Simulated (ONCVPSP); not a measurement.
## Pseudopotential generation for bismuth (Bi): ONCV, PBE, scalar-relativistic.

bismuth (Bi), optimised norm-conserving Vanderbilt (ONCV), made with ONCVPSP 4.0.1 (PBE, scalar-relativistic). Core [Xe] 4f14, reference 5d10 6s2 6p2 (charge +1). Waves: 6s: rc 1.55 bohr, ncon 4, nbas 9, qcut 3.3 1/bohr, 2 projectors, debl 1.5 Ha; 6p: rc 1.95 bohr, ncon 4, nbas 7, qcut 3.7 1/bohr, 1 projector; 5d: rc 1.55 bohr, ncon 5, nbas 10, qcut 9.4 1/bohr, local; f scattering state at 0.24 Ha: rc 1.90 bohr, ncon 4, nbas 8, qcut 6.4 1/bohr, 2 projectors, debl 1.5 Ha. Local part: the d channel. Core correction: Teter function, fcfact 5.25, rcfact 1.7.

All-electron outer shells of the reference configuration (PBE, scalar-relativistic, ld1.x):

```json
{"shell": "4f", "level (eV)": "-160.75", "outermost node (bohr)": "–", "outermost maximum (bohr)": "0.34"}
{"shell": "5p", "level (eV)": "-104.00", "outermost node (bohr)": "0.48", "outermost maximum (bohr)": "0.86"}
{"shell": "5d", "level (eV)": "-35.19", "outermost node (bohr)": "0.51", "outermost maximum (bohr)": "1.03"}
{"shell": "6s", "level (eV)": "-22.11", "outermost node (bohr)": "0.98", "outermost maximum (bohr)": "1.86"}
{"shell": "6p", "level (eV)": "-11.44", "outermost node (bohr)": "1.14", "outermost maximum (bohr)": "2.35"}
```

(1) Does this generation succeed?

Results:

(1) No. ONCVPSP 4.0.1 stopped with "optimize: ERROR ps0norm > uunorm, code will stop": the continuity conditions at rc already need more norm inside rc than the all-electron wave has, so norm conservation cannot be met. It happened in the s channel.

Time and hardware: the ONCVPSP run behind this lasted 0.37 s of wall time on one thread (processor not recorded).
